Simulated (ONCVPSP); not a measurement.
Pm (Z = 61): what ONCVPSP 4.0.1 does with a changed input

Command:

```bash
oncvpspr.x < Pm.dat > Pm.out
```

Input:

```
# ATOM AND REFERENCE CONFIGURATION
# atsym  z   nc   nv     iexc    psfile
  Pm 61.00    9    3  -001012      upf
#
#   n    l    f
    1    0    2.00
    2    0    2.00
    2    1    6.00
    3    0    2.00
    3    1    6.00
    3    2   10.00
    4    0    2.00
    4    1    6.00
    4    2   10.00
    4    3    5.00
    5    0    2.00
    5    1    6.00
#
# PSEUDOPOTENTIAL AND OPTIMIZATION
# lmax
    3
#
#   l,   rc,      ep,       ncon, nbas, qcut
    0    2.40    0.00    5    8    3.80
    1    1.70    0.00    3    6    3.90
    2    2.20    0.46    4    7    4.00
    3    0.85    0.00    4    9   14.40
#
# LOCAL POTENTIAL
# lloc, lpopt,  rc(5),   dvloc0
    4    5    0.80    0.00
#
# VANDERBILT-KLEINMAN-BYLANDER PROJECTORs
# l, nproj, debl
    0    1    2.80
    1    2    1.40
    2    2    2.80
    3    2    1.40
#
# MODEL CORE CHARGE
# icmod, fcfact, rcfact
    3    2.50    1.70
#
# LOG DERIVATIVE ANALYSIS
# epsh1, epsh2, depsh
   -4.00    5.00    0.02
#
# OUTPUT GRID
# rlmax, drl
    1.00    0.01
#
# TEST CONFIGURATIONS
# ncnf
    4
# nvcnf
#   n    l    f
    4
    4    3    5.00
    5    0    2.00
    5    1    6.00
    6    0    2.00
#
    4
    4    3    5.00
    5    0    2.00
    5    1    6.00
    6    0    1.00
#
    3
    4    3    4.00
    5    0    2.00
    5    1    6.00
#
    4
    4    3    5.00
    5    0    2.00
    5    1    6.00
    5    2    1.00
#
```

This is an input that runs to its end, with one change: rlmax set to 1 bohr. The unchanged file is no sound one. Note: ghosts flagged at negative energy: s at -428.6 eV, p3/2 at -123.3 eV, p1/2 at -100.3 eV; GHOST(+) flagged for d5/2 at 109.3 eV, d3/2 at 109.6 eV. A true bound ghost makes a file unfit for plane-wave use.

**Question.** How does the run end?

**Answer.** The program refuses the input: "test_data: must have rlmax>rcmax".

```
ONCVPSP  (Optimized Norm-Conservinng Vanderbilt PSeudopotential)
relativistic version 4.0.1

test_data: must have rlmax>rcmax
ERROR: test_data found   1 ERROR; stopping
```
